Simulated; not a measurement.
Reactions of AlF$_{2}$HSe (`[F][Al]([F])[SeH]`).

Isolated molecules relaxed with PBE0-D4/def2-TZVP; ΔE leaves out vibrations. CCSD(T)/CBS is the MP2 limit (def2-TZVPP, def2-QZVPP) plus CCSD(T) − MP2 in def2-TZVPP, frozen cores. This one scheme is used for every species. Functionals use def2-TZVPP. For Ge, Se outer-core shells are correlated without core-valence functions, which leaves a few kJ/mol of doubt a bond. Scalar relativity is left out up to krypton. One conformer a species, not always the lowest. Close contacts that the SMILES don't draw, and that count in the energies: F···Al 2.03 Å in `[F][Al]([F])[O]CC(F)(F)F`.

```json
{"reaction": "`[F][Al]([F])[SeH]` + `C=[CH][GeH3]` → `C=[C]([GeH3])[SeH]` + `[F][AlH][F]`", "PBE0-D4 (eV)": "1.52", "B2PLYP (eV)": "1.51", "CCSD(T)/CBS(def2) (eV)": "1.52"}
{"reaction": "`[F][Al]([F])[SeH]` + `CCO` → `CC[O][Al]([F])[F]` + H₂Se", "PBE0-D4 (eV)": "-0.04", "B2PLYP (eV)": "-0.16", "CCSD(T)/CBS(def2) (eV)": "-0.11"}
{"reaction": "`[F][Al]([F])[SeH]` + HCl → `[F][Al]([Cl])[SeH]` + H–F", "PBE0-D4 (eV)": "0.15", "B2PLYP (eV)": "0.26", "CCSD(T)/CBS(def2) (eV)": "0.20"}
{"reaction": "`[F][Al]([F])[SeH]` + NH₃ → `[NH2][Al]([F])[F]` + H₂Se", "PBE0-D4 (eV)": "0.31", "B2PLYP (eV)": "0.21", "CCSD(T)/CBS(def2) (eV)": "0.27"}
{"reaction": "`[F][Al]([F])[SeH]` + `C=C` → `C=[CH][Al]([F])[F]` + H₂Se", "PBE0-D4 (eV)": "1.07", "B2PLYP (eV)": "1.05", "CCSD(T)/CBS(def2) (eV)": "1.09"}
{"reaction": "`[F][Al]([F])[SeH]` + `OCC(F)(F)F` → `[F][Al]([F])[O]CC(F)(F)F` + H₂Se", "PBE0-D4 (eV)": "-0.17", "B2PLYP (eV)": "-0.25", "CCSD(T)/CBS(def2) (eV)": "-0.26"}
{"reaction": "`[F][Al]([F])[SeH]` + H₂ → `[F][AlH][SeH]` + H–F", "PBE0-D4 (eV)": "1.55", "B2PLYP (eV)": "1.67", "CCSD(T)/CBS(def2) (eV)": "1.64"}
```

Largest T1 diagnostic: 0.013, for `[F][AlH][F]`.

Wall times of runs on species here (2 to 11 atoms): PBE0-D4/def2-TZVPP single point (18 runs), 0.05 to 13 s each on 2 to 4 threads, plus one NVIDIA H100 GPU for one of the runs; PBE0-D4/def2-TZVP vibrational analysis (16 runs), 0.15 s to 2.4 min each on 2 to 4 threads. They ran on various AMD EPYC and Arm Neoverse processors (where recorded). Some hosts and some GPUs were shared with other jobs. The program was a development build.
